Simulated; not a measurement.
Lr LIX, 45 electrons, occupied as [Kr] 4d9.

Method: Dirac Kohn-Sham, PBE, spin-unpolarised, spherical densities, finite nucleus; open shells fill j = l - 1/2 first; Fermi nuclear charge, rms radius 5.95 fm (estimated from 0.836 A^(1/3) + 0.57 fm); computed with a radial shooting solver on a logarithmic mesh with Libxc functionals.

Energy parts (eV):
total: -957202.33
kinetic: 1280317.43
electron-nucleus: -2412427.58
Hartree: 187457.25
exchange-correlation: -12549.42

Orbitals (lengths in bohr, moments of r in powers of bohr):
1s1/2: occ. 2; eigenvalue (eV) -156403.7; <r> 0.01143; <r^2> 0.0001871; small-component weight 1.67e-01
2s1/2: occ. 2; eigenvalue (eV) -33085.75; <r> 0.04704; <r^2> 0.002699; small-component weight 4.03e-02
2p1/2: occ. 2; eigenvalue (eV) -32189.14; <r> 0.03732; <r^2> 0.001799; small-component weight 4.06e-02
2p3/2: occ. 4; eigenvalue (eV) -25357.36; <r> 0.04917; <r^2> 0.002950; small-component weight 3.25e-02
3s1/2: occ. 2; eigenvalue (eV) -10908.47; <r> 0.1225; <r^2> 0.01733; small-component weight 1.43e-02
3p1/2: occ. 2; eigenvalue (eV) -10493.95; <r> 0.1140; <r^2> 0.01532; small-component weight 1.42e-02
3p3/2: occ. 4; eigenvalue (eV) -8842.853; <r> 0.1344; <r^2> 0.02100; small-component weight 1.19e-02
3d3/2: occ. 4; eigenvalue (eV) -8205.810; <r> 0.1151; <r^2> 0.01550; small-component weight 1.17e-02
3d5/2: occ. 6; eigenvalue (eV) -7894.872; <r> 0.1208; <r^2> 0.01695; small-component weight 1.12e-02
4s1/2: occ. 2; eigenvalue (eV) -4902.226; <r> 0.2503; <r^2> 0.07085; small-component weight 6.15e-03
4p1/2: occ. 2; eigenvalue (eV) -4711.647; <r> 0.2452; <r^2> 0.06854; small-component weight 6.08e-03
4p3/2: occ. 4; eigenvalue (eV) -4176.156; <r> 0.2764; <r^2> 0.08670; small-component weight 5.28e-03
4d3/2: occ. 4; eigenvalue (eV) -3887.088; <r> 0.2638; <r^2> 0.07992; small-component weight 5.08e-03
4d5/2: occ. 5; eigenvalue (eV) -3785.816; <r> 0.2719; <r^2> 0.08471; small-component weight 4.91e-03

The highest occupied level is 4d5/2 at -3785.8 eV. For comparison, the ionisation energy in NIST's Atomic Spectra Database is 3821 eV (theoretical). In exact Kohn-Sham theory the highest level is minus the ionisation energy, but local and semilocal functionals leave it too shallow, through self-interaction and a potential that decays too fast; potentials with the right tail come closer.

Beside tabulated values, note that spin-unpolarised runs miss the spin-polarisation part of the exchange energy of open shells.

Timing: the calculation behind this took 0.11 s of wall time on one thread (processor not recorded).
